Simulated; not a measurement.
Problem. The thorium ion Th9+ is in [Hg] 6p1. Calculated with a radial shooting solver on a logarithmic mesh with Libxc functionals: scalar-relativistic Kohn-Sham, r2SCAN, spin-polarised, spherical densities, finite nucleus; meta-GGA in the generalised Kohn-Sham scheme; Fermi nuclear charge, rms radius of each element as measured or else 0.836 A^(1/3) + 0.57 fm. Open shells are filled with parallel spins first. One electron is removed from 5d, 6p, 6s, 5p in turn, with full relaxation. Which removal costs least, and what does each cost?

Solution. 6p 125.52 eV; 6s 152.31 eV; 5d 211.78 eV; 5p 315.84 eV. The 6p electron leaves first.

Cost: 5 timed runs behind this took 0.21 to 0.25 s of wall time each (median 0.21 s), on one thread (processor not recorded).
